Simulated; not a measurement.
Harmonic frequencies (cm⁻¹) at PBE0-D4/def2-TZVP from the program: 106, 135, 161, 189, 258, 332, 537, 578, 618, 748, 810, 874, 976, 992, 1042, 1125, 1134, 1197, 1224, 1271, 1317, 1337, 1408, 1434, 1452, 1463, 1481, 1489, 1514, 2564, 2908, 2948, 2993, 3017, 3074, 3085, 3122, 3138, 3551.

Each molecule was computed in one conformer, which needn't be the lowest.

Task: Which molecule is it?
A. `CB(C)CN`
B. `BNC(C)C`
C. `CBCNC`
D. `CCB(C)N`

Result: C.

Wall times of runs on species here: PBE0-D4/def2-TZVP vibrational analysis (4 runs), 2.9 to 3.7 min each. They ran on 4 threads of Arm Neoverse V1 or Arm Neoverse V2. Shared hosts; development build.
